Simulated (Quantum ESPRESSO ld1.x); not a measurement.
Species: Lr XXI. Configuration: [Hg] 5f3. Method: Dirac Kohn-Sham, PW91, spin-unpolarised, spherical densities, point nucleus; open shells fill j = l - 1/2 first; computed with ld1.x of Quantum ESPRESSO 7.5.

Spin-orbit splittings of the eigenvalues, e(l+1/2) - e(l-1/2), with zeta = 2 splitting/(2l+1) and mean radii in bohr:

shell  occ.  splitting (eV)  zeta (eV)  <r> j=l-1/2  <r> j=l+1/2
2p        6            6847       4565      0.03730      0.04918
3p        6            1625       1083       0.1148       0.1360
3d       10           303.5      121.4       0.1165       0.1225
4p        6           448.9      299.3       0.2615       0.3011
4d       10           78.16      31.27       0.2938       0.3048
4f       14           22.23      6.350       0.2855       0.2908
5p        6           126.0      83.99       0.5393       0.6120
5d       10           20.02      8.008       0.6468       0.6672
5f        3           4.593      1.312       0.7426       0.7522

The run behind this took 2.3 s (wall time) on one thread (processor not recorded).
